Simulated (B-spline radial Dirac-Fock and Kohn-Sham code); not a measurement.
Spin-orbit splitting of the 2p hole in neutral atoms, Pt to Am. Method: Dirac-Fock (average of configuration) total-energy differences with a finite nucleus, the Breit interaction including its frequency dependence, and self-energy and vacuum-polarisation corrections. Computed with a radial B-spline solver.

| Z | element | 2p1/2 (eV) | 2p3/2 (eV) | splitting (eV) |
| --- | --- | --- | --- | --- |
| 78 | Pt | 13281.0 | 11571.7 | 1709 |
| 79 | Au | 13740.9 | 11926.1 | 1815 |
| 80 | Hg | 14216.1 | 12290.6 | 1926 |
| 81 | Tl | 14705.2 | 12663.1 | 2042 |
| 82 | Pb | 15206.2 | 13041.8 | 2164 |
| 83 | Bi | 15719.5 | 13426.5 | 2293 |
| 84 | Po | 16245.5 | 13817.4 | 2428 |
| 85 | At | 16784.4 | 14214.4 | 2570 |
| 86 | Rn | 17336.5 | 14617.6 | 2719 |
| 87 | Fr | 17907.1 | 15031.8 | 2875 |
| 88 | Ra | 18491.7 | 15452.3 | 3039 |
| 89 | Ac | 19089.3 | 15877.5 | 3212 |
| 90 | Th | 19701.3 | 16308.7 | 3393 |
| 91 | Pa | 20318.0 | 16735.4 | 3583 |
| 92 | U | 20954.4 | 17172.6 | 3782 |
| 93 | Np | 21606.5 | 17615.4 | 3991 |
| 94 | Pu | 22269.2 | 18058.8 | 4210 |
| 95 | Am | 22953.6 | 18512.9 | 4441 |

Question: How does the splitting scale with Z?

Answer: A power law fitted over this range goes as Z^4.84. A fit of the fourth root gives (Z − 15.0)⁴, with a largest misfit of 0.9 %.
